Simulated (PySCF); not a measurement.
C$_{2}$H$_{6}$NO, charge +1, singlet, at a GFN2-xTB geometry.

The PySCF input:
```python
from pyscf import gto, scf, dft
import numpy

mol = gto.Mole()
mol.atom = '''
    O     0.41974200    1.33598813    0.18594172
    C    -0.05433820    0.28311540    0.03863750
    N     1.00959146   -0.91424379   -0.16218644
    C    -1.41945678   -0.23474152    0.00307779
    H     0.77324402   -1.74122776    0.39821567
    H    -2.11338732    0.59558687   -0.12576523
    H    -1.57243450   -0.96617115   -0.78766538
    H    -1.65640409   -0.71484187    0.95515845
    H     1.93981953   -0.56467732    0.10965851
    H     1.04685615   -1.18711072   -1.15212253
'''
mol.basis = 'aug-cc-pvdz'
mol.charge = 1
mol.verbose = 4
mol.build()
print('smallest overlap eigenvalue', numpy.linalg.eigvalsh(mol.intor('int1e_ovlp'))[0])

mf = dft.RKS(mol)
mf.xc = 'lda,vwn'
mf = mf.density_fit(auxbasis='def2-universal-jkfit')
mf.kernel()
mf.analyze()
```

Problem. Predict the total energy from DF-SVWN5/aug-cc-pVDZ (PySCF).

Solution. -207.8282 Eh

Problem. What is the computed nuclear repulsion energy (DF-SVWN5/aug-cc-pVDZ)?

Solution. 128.0289 Eh

Problem. What HOMO energy does DF-SVWN5/aug-cc-pVDZ give?

Solution. -13.04 eV

Problem. Estimate the HOMO-LUMO gap that DF-SVWN5/aug-cc-pVDZ returns for this input.

Solution. 5.13 eV

Problem. Roughly what does it cost on one core?

Solution. around 20 core-seconds (rough).
